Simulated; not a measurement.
Mulliken charges of `F/C=C(\Cl)BS` from ωB97M-V/def2-TZVPP (PBE0-D4/def2-TZVP geometry).

| atom | x (Å) | y (Å) | z (Å) | charge (e) |
| --- | --- | --- | --- | --- |
| F1 | 1.252 | -1.988 | -1.639 | -0.156 |
| C2 | 0.905 | -1.255 | -0.601 | 0.129 |
| C3 | 0.037 | -0.240 | -0.662 | 0.000 |
| Cl4 | -0.695 | 0.166 | -2.171 | -0.061 |
| B5 | -0.279 | 0.531 | 0.623 | -0.104 |
| S6 | -1.427 | 1.886 | 0.584 | -0.107 |
| H7 | 1.392 | -1.551 | 0.321 | 0.114 |
| H8 | 0.255 | 0.209 | 1.640 | 0.071 |
| H9 | -1.351 | 2.197 | 1.888 | 0.115 |

**Question.** By hand: the dipole of these point charges (1 e Å = 4.8032 D).

**Answer.** Σ q r = (0.167, -0.028, 0.553) e Å, of length 0.578 e Å = 2.78 D.

**Question.** How does the dipole of the full density compare? (Estimate.)

**Answer.** The program gave: (0.149, -0.031, 0.478) e Å, 2.41 D; the point charges give 1.15 times that, at 1° from its direction.

Point charges leave out the atoms' own dipoles, such as those of lone pairs, and Mulliken's split depends on the basis, so the two needn't agree.

Wall times of runs on this molecule (9 atoms): PBE0-D4/def2-TZVPP single point, 3.6 s; wB97M-V/def2-TZVPP single point, 13 s; PBE0-D4/def2-TZVP relaxation, 38 s. They ran on 4 threads of Arm Neoverse V1. The hosts were shared, and the program was a development build.
